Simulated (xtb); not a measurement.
F6W, triplet, geometry from GFN2-xTB (such geometries of metal compounds can be far from the true shape) (the triplet is an excited state: the ground state of WF6 is a closed-shell singlet).

xtb was given this input:
```
$ xtb mol.xyz --gfn 0 --uhf 2 --json

# file mol.xyz
7

W     -0.00000000     0.00000000    -0.00000000
F      1.07802634    -0.71487218    -1.53249694
F     -1.07802634     0.71487218     1.53249694
F     -1.14074725     0.76591483    -1.15973268
F     -0.80247594    -1.79471434    -0.39593272
F      0.80247594     1.79471434     0.39593272
F      1.14074725    -0.76591483     1.15973268
```

Q: Estimate the total energy that xtb with GFN0-xTB returns for this input.

A: -26.038507 Ha

Q: Predict the partial charges in atom order from GFN0-xTB.

A: W1 1.65, F2 -0.26, F3 -0.26, F4 -0.30, F5 -0.26, F6 -0.26, F7 -0.30
